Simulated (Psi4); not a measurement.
C$_{6}$H$_{7}$, charge +1, singlet, geometry from GFN2-xTB (a state made from the parent by changing its charge); WB97M-V/3-21G (Psi4 1.11).

Input for Psi4:
```
memory 2 GB

molecule mol {
1 1
C    -0.789873   -1.141590    0.061111
C     0.560465   -1.293670    0.225611
C     1.400359   -0.175516    0.172869
C     0.895398    1.111198   -0.045890
C    -0.450240    1.297022   -0.214199
C    -1.376177    0.172485   -0.169884
H    -1.450613   -1.996343    0.099420
H     0.986287   -2.271178    0.396334
H     2.465457   -0.309012    0.304351
H     1.574218    1.950253   -0.080250
H    -0.854305    2.285233   -0.383953
H    -2.169519    0.366911    0.573583
H    -1.991117    0.154568   -1.087197
}

set {
  basis 3-21g
  reference rks
}

energy('wb97m-v')
print_variables()
```

### Question
Predict the main parts of the log of this Psi4 run.

### Answer

```
   => Loading Basis Set <=

    Name: 3-21G
    Role: ORBITAL
    Keyword: BASIS

         ---------------------------------------------------------
                                   SCF
               by Justin Turney, Rob Parrish, Andy Simmonett
                          and Daniel G. A. Smith
                              RKS Reference
         ---------------------------------------------------------

  ==> Geometry <==

    Molecular point group: c1
    Full point group: C1

    Geometry (in Angstrom), charge = 1, multiplicity = 1:

       Center              X                  Y                   Z               Mass
    ------------   -----------------  -----------------  -----------------  -----------------
         C           -0.807940563182    -1.139325644516     0.058880731210    12.000000000000
         C            0.542397436818    -1.291405644516     0.223380731210    12.000000000000
         C            1.382291436818    -0.173251644516     0.170638731210    12.000000000000
         C            0.877330436818     1.113462355484    -0.048120268790    12.000000000000
         C           -0.468307563182     1.299286355484    -0.216429268790    12.000000000000
         C           -1.394244563182     0.174749355484    -0.172114268790    12.000000000000
         H           -1.468680563182    -1.994078644516     0.097189731210     1.007825032230
         H            0.968219436818    -2.268913644516     0.394103731210     1.007825032230
         H            2.447389436818    -0.306747644516     0.302120731210     1.007825032230
         H            1.556150436818     1.952517355484    -0.082480268790     1.007825032230
         H           -0.872372563182     2.287497355484    -0.386183268790     1.007825032230
         H           -2.187586563182     0.369175355484     0.571352731210     1.007825032230
         H           -2.009184563182     0.156832355484    -1.089427268790     1.007825032230

  Running in c1 symmetry.

  Rotational constants: A =      0.18151  B =      0.18089  C =      0.09201 [cm^-1]
  Rotational constants: A =   5441.47415  B =   5423.07733  C =   2758.49042 [MHz]
  Nuclear repulsion =  212.138810499071582

  Charge       = 1
  Multiplicity = 1
  Electrons    = 42
  Nalpha       = 21
  Nbeta        = 21

  ==> Algorithm <==

  SCF Algorithm Type is DF.
  DIIS enabled.
  MOM disabled.
  Fractional occupation disabled.
  Guess Type is SAD.
  Energy threshold   = 1.00e-06
  Density threshold  = 1.00e-06
[...]
   @DF-RKS iter   4:  -231.17654820413281   -5.20942e-04   2.41230e-04 DIIS/ADIIS
   @DF-RKS iter   5:  -231.17671061143585   -1.62407e-04   3.49307e-05 DIIS
   @DF-RKS iter   6:  -231.17671912692029   -8.51548e-06   1.91726e-05 DIIS
   @DF-RKS iter   7:  -231.17672059665850   -1.46974e-06   3.98815e-06 DIIS
   @DF-RKS iter   8:  -231.17672081384083   -2.17182e-07   1.12939e-06 DIIS
   @DF-RKS iter   9:  -231.17672082100381   -7.16298e-09   4.69449e-07 DIIS
  Energy and wave function converged.

  ==> Post-Iterations <==

   Electrons on quadrature grid:
      Ntotal   =   42.0000622064 ; deviation = 6.221e-05

    Orbital Energies [Eh]
    ---------------------

    Doubly Occupied:

[...]
    Virtual:

[...]
    Final Occupation by Irrep:
              A
    DOCC [    21 ]
    NA   [    21 ]
    NB   [    21 ]

  @DF-RKS Final Energy:  -231.17672082100381

   => Energetics <=

    Nuclear Repulsion Energy =            212.1388104990715817
    One-Electron Energy =                -720.0509898146258365
    Two-Electron Energy =                 300.8229493735710207
    DFT Exchange-Correlation Energy =     -24.2490434580932934
    Empirical Dispersion Energy =           0.0000000000000000
    VV10 Nonlocal Energy =                  0.1615525790727027
    Total Energy =                       -231.1767208210038120

Computation Completed

Properties will be evaluated at   0.000000,   0.000000,   0.000000 [a0]

Properties computed using the SCF density matrix

 Multipole Moments:

 ------------------------------------------------------------------------------------
     Multipole            Electronic (a.u.)      Nuclear  (a.u.)        Total (a.u.)
 ------------------------------------------------------------------------------------

 L = 1.  Multiply by 2.5417464519 to convert [e a0] to [Debye]
 Dipole X            :          1.0106457           -1.4681381           -0.4574924
 Dipole Y            :         -0.1266701            0.1840088            0.0573388
 Dipole Z            :          0.1247599           -0.1812352           -0.0564754
 Magnitude           :                                                    0.4645175

 ------------------------------------------------------------------------------------

  Variable Map:
  ----------------------------------------------------------------------------
[...]
  Array Variable Map:
  ----------------------------------------------------------------------------
[...]
[...]
```
